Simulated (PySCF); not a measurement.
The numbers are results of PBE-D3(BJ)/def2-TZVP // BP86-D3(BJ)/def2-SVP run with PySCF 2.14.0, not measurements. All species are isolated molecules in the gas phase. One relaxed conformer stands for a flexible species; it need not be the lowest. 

Reference species: [Hf(OH)(OCH3)3] (neutral, multiplicity 1).

```json
{
  "LUMO": "-0.56 eV",
  "charge on the central atom (Mulliken)": "1.30 e"
}
```

Changed species: [Hf(OH)2(OCH3)2] (2 of 4 OH replaced by OCH3; the reference has 3 of 4 OH replaced by OCH3).

**Question.** What does the change do to the LUMO and charge on the central atom (Mulliken)?

**Answer.** the LUMO drops by 0.03 eV, to -0.59 eV; the charge on the central atom (Mulliken) rises by 0.04 e, to 1.34 e.
